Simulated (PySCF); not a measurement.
# Ra(CH3)2 at several levels of theory

Computed with PySCF 2.14.0 (density fitting, no spin-orbit coupling) at the geometry relaxed with B3LYP:

```xyz
9
Ra(CH3)2 (singlet; a saddle point, relaxed within its symmetry)
Ra    1.5411    0.3883    0.0016
C    -0.1637   -0.0417    2.1486
H    -1.0875   -0.5812    1.8559
H     0.2893   -0.6358    2.9705
H    -0.5071    0.9026    2.6225
C    -0.1487   -0.0290   -2.1603
H    -1.1261    0.4705   -1.9945
H     0.2143    0.3265   -3.1468
H    -0.3907   -1.1040   -2.2975
```

```tsv
level	basis	state	HOMO (eV)	gap (eV)	charge on Ra1 (e)	dipole about the centre of mass (D)	largest force component (eV/Å)
B3LYP	Ra CRENBL with ECP78, C def2-SVP, H def2-SVP	singlet	-4.42	2.68	1.07	6.70	0.02
B3LYP	Ra CRENBL with ECP78, C def2-TZVP, H def2-TZVP	singlet	-4.58	2.80	1.40	7.20	0.39
B3LYP	Ra cc-pVDZ-X2C, C x2c-SVPall, H x2c-SVPall	singlet	-4.57	2.79	0.76	6.69	0.21
```

Charges are Mulliken's, which hang on the basis. The relaxation used the grid (50, 194), these runs (75, 302) or, all-electron (x2c bases, spin-free X2C Hamiltonian), (99, 590).

Question: Order these levels, in the first row's basis, by the HOMO–LUMO gap they give here, smallest first.
A. CAM-B3LYP
B. HF
C. BP86
D. revPBE

Answer: D (1.67 eV), C (1.75 eV), A (4.81 eV), B (7.02 eV).

Question: And their other results?

Answer: 
```json
{"level": "CAM-B3LYP", "state": "singlet", "HOMO (eV)": "-5.79", "gap (eV)": "4.81", "charge on Ra1 (e)": "1.14", "dipole about the centre of mass (D)": "7.54", "largest force component (eV/Å)": "0.15"}
{"level": "HF", "state": "singlet", "HOMO (eV)": "-7.13", "gap (eV)": "7.02", "charge on Ra1 (e)": "1.37", "dipole about the centre of mass (D)": "8.78", "largest force component (eV/Å)": "0.37"}
{"level": "revPBE", "state": "singlet", "HOMO (eV)": "-3.59", "gap (eV)": "1.67", "charge on Ra1 (e)": "1.00", "dipole about the centre of mass (D)": "5.98", "largest force component (eV/Å)": "0.24"}
{"level": "BP86", "state": "singlet", "HOMO (eV)": "-3.72", "gap (eV)": "1.75", "charge on Ra1 (e)": "1.00", "dipole about the centre of mass (D)": "5.93", "largest force component (eV/Å)": "0.25"}
```

In the first row's basis the gap widens with exact exchange: 1.7 eV for revPBE, BP86 (none); 2.7 eV for B3LYP (a fixed share); 4.8 to 7.0 eV for CAM-B3LYP, Hartree–Fock (rising or full at long range).

Time and hardware: 7 timed runs behind this (inputs of 9 atoms) needed 1.6 to 28 s of wall time each (median 5.6 s), on 2 threads of Arm Neoverse V2. The hosts were shared, so the times are rough.
